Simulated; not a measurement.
Results of a calculation; reference values are marked as such.
These are the eigenvalues of the occupied orbitals of an atom or ion with whole-number occupations (Ry). Code: a radial shooting solver on a logarithmic mesh with Libxc functionals. Model: non-relativistic Kohn-Sham, TPSS, spin-polarised, spherical densities, point nucleus; meta-GGA in the generalised Kohn-Sham scheme.

| orbital | eigenvalue |
|---|---|
| 1s down | -6131.630 |
| 1s up | -6131.630 |
| 2s up | -1057.621 |
| 2s down | -1057.606 |
| 2p up | -1020.033 |
| 2p down | -1020.022 |
| 3s up | -271.5932 |
| 3s down | -271.5886 |
| 3p up | -253.6527 |
| 3p down | -253.6474 |
| 3d up | -220.3150 |
| 3d down | -220.3042 |
| 4s up | -78.42893 |
| 4s down | -78.42052 |
| 4p up | -70.44057 |
| 4p down | -70.43040 |
| 4d up | -55.70431 |
| 4d down | -55.68972 |
| 4f up | -35.64335 |
| 4f down | -35.62439 |
| 5s up | -29.83833 |
| 5s down | -29.73069 |
| 5p up | -26.82173 |
| 5p down | -26.71097 |
| 5d up | -21.54511 |

Which element is it, and in what charge state? The configuration may be excited. Open shells, if any, are filled with parallel spins first.

Answer. Z = 84, polonium, charge +15: Po15+ in [Xe] 4f14 5d1. The list shows which subshells hold electrons but not how many an open one holds; the 1s level, -3065.8 hartree, gives Z - s = 78.3 by -(Z - s)^2/2, which with screening narrows Z to a few neighbours, and the depths of the outer levels then fix element, charge and occupations together.

Run time: the run behind this took 0.22 s of wall time on one thread (processor not recorded).
